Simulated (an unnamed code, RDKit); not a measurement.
System: 3,3,3-trifluoroprop-1-yne, C3HF3 (charge 0, singlet). SMILES: C#CC(F)(F)F

Atoms: C1, C2, C3, F4, F5, F6, H7. Bonds: C1-C2, C1-H7, C2-C3, C3-F4, C3-F5, C3-F6.

Optimised bond lengths (Å) and angles (degrees) at several levels: UFF with RDKit; PBE0/def2-TZVP with the unnamed code; wB97X-V/def2-TZVP with the unnamed code.

```tsv
coordinate	UFF	PBE0/def2-TZVP	wB97X-V/def2-TZVP
C1-C2	1.206	1.196	…
C1-H7	1.058	1.066	…
C2-C3	1.463	1.462	…
C3-F4	1.382	1.335	…
C2-C1-H7	180.0	180.0	180.0
C1-C2-C3	180.0	180.0	180.0
C2-C3-F4	109.5	111.2	111.2
F4-C3-F5	109.5	107.7	107.7
```

Problem. Fill in the missing entries.

Solution. 
- C1-C2, wB97X-V/def2-TZVP: 1.194
- C1-H7, wB97X-V/def2-TZVP: 1.067
- C2-C3, wB97X-V/def2-TZVP: 1.470
- C3-F4, wB97X-V/def2-TZVP: 1.340
